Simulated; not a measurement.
Zr4+, 36 electrons, occupied as [Ar] 3d10 4s1 4p6 4d1 (not the ground configuration).

All-electron calculation, Dirac Kohn-Sham, HCTH/407, spin-unpolarised, spherical densities, finite nucleus; open shells are shared between the two j in proportion to 2j + 1; Fermi nuclear charge, rms radius 4.2694 fm. Program: a radial shooting solver on a logarithmic mesh with Libxc functionals.

Energy parts (eV):
part                       energy
total                  -97861.757
kinetic                101117.322
electron-nucleus      -234481.725
Hartree                 38635.494
exchange-correlation    -3132.848

Orbitals (lengths in bohr, moments of r in powers of bohr; r(max) is where P^2 peaks):
orbital,occ.,eigenvalue (eV),r(max),<r^4>,small-component weight
1s1/2,2,-17859.17,0.02415,8.888e-06,2.12e-02
2s1/2,2,-2520.164,0.1371,0.001672,4.31e-03
2p1/2,2,-2312.900,0.1069,0.001119,4.31e-03
2p3/2,4,-2227.018,0.1106,0.001239,4.18e-03
3s1/2,2,-454.1152,0.4082,0.08971,1.12e-03
3p1/2,2,-376.6456,0.3958,0.09477,1.07e-03
3p3/2,4,-362.9023,0.4049,0.1034,1.04e-03
3d3/2,4,-226.0484,0.3448,0.1157,9.24e-04
3d5/2,6,-223.5206,0.3475,0.1190,9.14e-04
4s1/2,1,-98.9097,1.065,3.630,2.51e-04
4p1/2,2,-77.1952,1.137,5.283,2.15e-04
4p3/2,4,-75.2015,1.160,5.694,2.08e-04
4d3/2,0.4,-42.7569,1.399,16.48,1.33e-04
4d5/2,0.6,-42.5181,1.407,16.82,1.32e-04
5s1/2,0,-34.4207,2.545,87.54,6.71e-05
5p1/2,0,-28.3930,2.819,133.5,5.74e-05
5p3/2,0,-27.9693,2.857,140.3,5.64e-05
4f5/2,0,-18.3020,2.658,167.7,3.54e-05
4f7/2,0,-18.2985,2.658,167.9,3.53e-05

The highest occupied level is 4d5/2 at -42.518 eV. The electron density at the nucleus is 7.448e+04 e/bohr^3.

Run time: the run behind this needed 0.22 s on one thread of Arm Neoverse N1. The host was shared with other jobs, which can slow a run.
